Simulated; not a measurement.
Reactions of CH5ClSn (`[CH3][SnH2][Cl]`).

Calculated with an electronic-structure code (gas phase, PBE0-D4/def2-TZVP geometries, no zero-point term in ΔE). CBS: MP2 limit from def2 TZ/QZ plus the TZ coupled-cluster correction, frozen cores. This one scheme is used for every species. Double bonds are as drawn, so ΔE can hold a change between cis and trans. DFT in def2-TZVPP. Elements past krypton have def2 core potentials. For Ge, Se, Sn outer-core shells are correlated without core-valence functions, which leaves a few kJ/mol of doubt a bond. Scalar relativity is left out up to krypton. One conformer a species, not always the lowest.

| reaction | ωB97M-V (eV) | CCSD/CBS(def2) (eV) | r2SCAN-D4 (eV) | CCSD(T)/CBS(def2) (eV) |
| --- | --- | --- | --- | --- |
| `[CH3][SnH2][Cl]` + `BC[SiH](F)Cl` → `B[CH2][SnH2][CH3]` + `F[SiH](Cl)Cl` | 0.10 | 0.08 | 0.09 | 0.04 |
| `[CH3][SnH2][Cl]` + `O=C=NBCl` → `O=C=[N][SnH2][Cl]` + `CBCl` | 0.41 | 0.38 | 0.44 | 0.39 |
| `[CH3][SnH2][Cl]` + `CB(C)N` → `CNB(C)C` + `[Cl][SnH3]` | 0.71 | 0.78 | 0.73 | 0.78 |
| `[CH3][SnH2][Cl]` + `N=C=O` → `O=C=[N][SnH2][Cl]` + CH₄ | -0.64 | -0.66 | -0.65 | -0.65 |
| `[CH3][SnH2][Cl]` + `C#[C][GeH2][F]` → `C#[C][SnH]([CH3])[Cl]` + `[F][GeH3]` | 0.01 | -0.02 | 0.03 | -0.03 |
| `[CH3][SnH2][Cl]` + H₂O → `[OH][SnH2][Cl]` + CH₄ | -0.40 | -0.36 | -0.47 | -0.36 |
| `[CH3][SnH2][Cl]` + `CB(C)[SeH]` → `[CH3][SnH2][SeH]` + `CB(C)Cl` | -0.04 | -0.01 | -0.01 | -0.01 |
| `[CH3][SnH2][Cl]` + `[SiH3][O][Al]([Cl])[Cl]` → `[Cl][SnH2][Cl]` + `[CH3][Al]([Cl])[O][SiH3]` | 0.47 | 0.54 | 0.47 | 0.54 |
| `[CH3][SnH2][Cl]` + `C=N[SiH2][SiH2]O` → `[CH3][SnH2][SiH2]O` + `C=N[SiH2]Cl` | -0.38 | -0.36 | -0.33 | -0.36 |
| `[CH3][SnH2][Cl]` + `C=C(F)/C=C/F` → `[CH3][SnH2]/[CH]=C\F` + `C=C(F)Cl` | 1.64 | 1.70 | 1.73 | 1.66 |

Largest T1 diagnostic: 0.018, for `N=C=O`.

Wall times of runs on species here (3 to 15 atoms): PBE0-D4/def2-TZVPP single point (29 runs), 0.2 to 9 s each on 2 to 4 threads; PBE0-D4/def2-TZVP vibrational analysis (26 runs), 0.8 s to 3.7 min each on 2 to 4 threads, plus one NVIDIA H100 GPU for one of the runs. They ran on various AMD EPYC and Arm Neoverse processors (where recorded). Some hosts and some GPUs were shared with other jobs. The program was a development build.
